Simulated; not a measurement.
Family: Si29H36 with surface Si-H replaced by Si-NH2. Gas-phase values, no solvent. Each species was relaxed from one start; no search for lower structures was made at this level.

Computed with PBE0-D3(BJ)/def2-SVP // PBE-D3(BJ)/def2-SVP. All candidates: neutral, multiplicity 1.

The HOMO–LUMO gap is 4.62 eV and the LUMO comes out as -1.62 eV. The HOMO comes out as -6.24 eV.

Question: Identify which member has these values.
(A) Si29H36 nanodot
(B) Si29H30(NH2)6 nanodot, groups spread as far apart as possible
(C) Si29H32(NH2)4 nanodot, groups spread as far apart as possible
(D) Si29H35(NH2)1 nanodot, groups spread as far apart as possible

Answer: B, Si29H30(NH2)6 nanodot, groups spread as far apart as possible. The others give Si29H35(NH2)1 nanodot, groups spread as far apart as possible: 4.98 eV, -1.77 eV, -6.75 eV; Si29H32(NH2)4 nanodot, groups spread as far apart as possible: 4.88 eV, -1.66 eV, -6.54 eV; Si29H36 nanodot: 5.35 eV, -1.82 eV, -7.17 eV
